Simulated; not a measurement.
Species: Pa84+. Configuration: [He] 2s2 2p3.

All-electron calculation, Dirac Kohn-Sham, Wu-Cohen GGA, spin-unpolarised, spherical densities, finite nucleus; open shells fill j = l - 1/2 first; Fermi nuclear charge, rms radius 5.6995 fm. Program: a radial shooting solver on a logarithmic mesh with Libxc functionals.

Energy parts (Ry):
| part | energy |
|---|---|
| total | -29879.0231 |
| kinetic | 39795.5449 |
| electron-nucleus | -70628.5873 |
| Hartree | 1228.1573 |
| exchange-correlation | -274.1380 |

Orbitals (lengths in bohr, moments of r in powers of bohr; r(max) is where P^2 peaks):
orbital	occ.	eigenvalue (Ry)	<r^4>	<r^2>	<r>	r(max)
1s1/2	2	-9026.504	2.059e-07	0.0002692	0.01386	0.008284
2s1/2	2	-2212.747	0.00002522	0.003785	0.05608	0.04866
2p1/2	2	-2178.883	0.00001408	0.002582	0.04525	0.03463
2p3/2	1	-1894.851	0.00002536	0.003631	0.05474	0.04309
3s1/2	0	-927.6794	0.0006437	0.02086	0.1347	0.1295
3p1/2	0	-916.6182	0.0005103	0.01816	0.1245	0.1185
3p3/2	0	-834.7893	0.0007474	0.02221	0.1383	0.1328

The highest occupied level is 2p3/2 at -25781 eV. For comparison, the ionisation energy in NIST's Atomic Spectra Database is 25970 eV (theoretical). In exact Kohn-Sham theory the highest level is minus the ionisation energy, but local and semilocal functionals leave it too shallow, through self-interaction and a potential that decays too fast; potentials with the right tail come closer. The density falls to 0.001 e/bohr^3 at r = 0.24 bohr. The electron density at the nucleus is 5.498e+06 e/bohr^3.

Beside tabulated values, note that spin-unpolarised runs miss the spin-polarisation part of the exchange energy of open shells.

Cost: the calculation behind this took 0.06 s (wall time) on one thread (processor not recorded).
